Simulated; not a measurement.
```yaml
crystal:
  periodic: [false, false, false]
  atoms:
    - {symbol: C, position_ang: [0.225550, 0.417703, 0.453504]}
    - {symbol: C, position_ang: [0.191298, 0.385389, 1.952566]}
    - {symbol: Ge, position_ang: [-0.316157, -0.606829, -1.945701]}
    - {symbol: O, position_ang: [-0.357521, -0.637039, -0.106252]}
    - {symbol: O, position_ang: [0.726513, 1.297859, -0.208458]}
    - {symbol: H, position_ang: [0.657565, 1.289815, 2.357796]}
    - {symbol: H, position_ang: [0.721941, -0.507942, 2.313526]}
    - {symbol: H, position_ang: [-0.849530, 0.303724, 2.297822]}
    - {symbol: H, position_ang: [1.141847, -0.639694, -2.411265]}
    - {symbol: H, position_ang: [-1.093541, 0.615077, -2.441910]}
    - {symbol: H, position_ang: [-1.047984, -1.918074, -2.261628]}
basis:
  gaussian: {orbitals: def2-mTZVP}
hamiltonian: {xc: {name: HF}}
correlation: {active_space: {window: {electrons: 6, orbitals: 2}}}
accuracy: high
scf: {omitted_lower_state_checks: [starts]}
output: {forces: true}
```

```sh
$ dft run in.yaml --threads 4 --pin off --events-out ev --progress --plain --max-ram 4787MiB
```

**Question.** Predict how the program answers.

**Answer.** The run stopped with an error. The active space doesn't fit the electrons.
```
Functional definition: HF
2835 factors; integrals over basis functions are off by at most 1.4e-8 eV
mean field evaluation 1: about -62702.3401 eV, gradient 4.5e1 eV
mean field evaluation 2: about -62702.4487 eV, gradient 4.6e1 eV
mean field evaluation 4: about -62706.6743 eV, gradient 4.4e0 eV
mean field evaluation 8: about -62706.7467 eV, gradient 5.0e-1 eV
mean field evaluation 16: about -62706.7482 eV, gradient 7.9e-8 eV
mean field -62706.74822806 eV, -2304.4304932205 hartree, gradient 7.9e-8 eV, S^2 0.000000; 0 other end points of the search recorded, 0 dependent functions left out
reference -62706.74822806 eV, -2304.4304932205 hartree; 33, 33 occupied and 107, 107 virtual orbitals, 2835 factors
Error: 6 electrons in 2 orbitals form no window around the highest filled level of the reference
```

The run behind this (11 atoms in its input) lasted 2.8 s of wall time on 4 threads of Arm Neoverse V2. The host was shared with other jobs. The program was a development build.
